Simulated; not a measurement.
Reactions of AlBFH$_{3}$ (`F[BH][AlH2]`).

Program: an electronic-structure code. Geometries: PBE0-D4/def2-TZVP. ΔE: electronic, gas phase. CCSD(T)/CBS is the MP2 limit (def2-TZVPP, def2-QZVPP) plus CCSD(T) − MP2 in def2-TZVPP, frozen cores. This one scheme is used for every species. DFT in def2-TZVPP. For Ge outer-core shells are correlated without core-valence functions, which leaves a few kJ/mol of doubt a bond. Scalar relativity is left out up to krypton. One conformer a species, not always the lowest. Close contacts that the SMILES don't draw, and that count in the energies: S···Al 2.54 Å in `[AlH2][O]CS`.

| reaction | B2PLYP (kJ/mol) | PBE-D4 (kJ/mol) |
| --- | --- | --- |
| `F[BH][AlH2]` + CH₄ → `C[BH][AlH2]` + H–F | 145 | 133 |
| `F[BH][AlH2]` + `OCS` → `[AlH2][O]CS` + `BF` | -212 | -202 |
| `F[BH][AlH2]` + `C=C(N)[SiH3]` → `C=C([SiH3])[NH][AlH2]` + `BF` | -147 | -132 |
| `F[BH][AlH2]` + fluoromethane → `FBCF` + `[AlH3]` | -43 | -37 |
| `F[BH][AlH2]` + `[NH2][GeH2][OH]` → `[NH2][GeH2][O]BF` + `[AlH3]` | -215 | -197 |
| `F[BH][AlH2]` + HCl → `[AlH2][BH]Cl` + H–F | 39 | 31 |
| `F[BH][AlH2]` + trimethylsilanol → `C[Si](C)(C)OBF` + `[AlH3]` | -204 | -189 |
| `F[BH][AlH2]` + `CCCN` → `NCC[CH2][AlH2]` + `BF` | -29 | -27 |
| `F[BH][AlH2]` + GeH₄ → `[AlH2][BH][GeH3]` + H–F | 139 | 124 |
| `F[BH][AlH2]` + `B[SiH2]O` → `B[SiH2]OBF` + `[AlH3]` | -202 | -183 |

Give the CCSD(T)/CBS values in the same order. (Estimate.)

The program gave: 132, -210, -147, -39, -208, 29, -201, -31, 121, -196 kJ/mol.

Largest T1 diagnostic: 0.014, for `F[BH][AlH2]`.

Wall times of runs on species here (2 to 17 atoms): PBE-D4/def2-TZVPP single point (24 runs), 0.2 to 8 s each on 2 to 4 threads, plus one NVIDIA H100 GPU for one of the runs; PBE0-D4/def2-TZVP vibrational analysis (20 runs), 1.2 s to 3.9 min each on 2 to 4 threads, plus one NVIDIA H100 GPU for one of the runs. They ran on various AMD EPYC, Arm Neoverse and Intel Xeon processors (where recorded). Some hosts and some GPUs were shared with other jobs. The program was a development build.
